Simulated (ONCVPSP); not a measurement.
tungsten: ONCV pseudisation with PBE, scalar-relativistic reference atom.

| Item | Value |
| --- | --- |
| Element | W |
| Generator | ONCVPSP 4.0.1 |
| Type | optimised norm-conserving Vanderbilt (ONCV) |
| Functional | PBE |
| Relativity | scalar-relativistic |
| Frozen core | [Xe] 4f14 |
| Valence charge | 6 |
| Reference configuration | 5d4 6s1.5 (charge +0.5) |
| Partial waves | 6s: rc 1.75 bohr, ncon 4, nbas 9, qcut 4.8 1/bohr, local; p scattering state at 0.21 Ha: rc 2.00 bohr, ncon 5, nbas 9, qcut 4.3 1/bohr, 2 projectors, debl 1.2 Ha; 5d: rc 1.75 bohr, ncon 5, nbas 10, qcut 6.2 1/bohr, 1 projector |
| Local potential | the s channel |
| Core correction | none |

Question: Does this generation succeed?

Answer: No. ONCVPSP 4.0.1 stopped with "optimize: ERROR ps0norm > uunorm, code will stop": the continuity conditions at rc already need more norm inside rc than the all-electron wave has, so norm conservation cannot be met. It happened in the s channel.

Cost: the ONCVPSP run behind this lasted 0.32 s of wall time on one thread (processor not recorded).
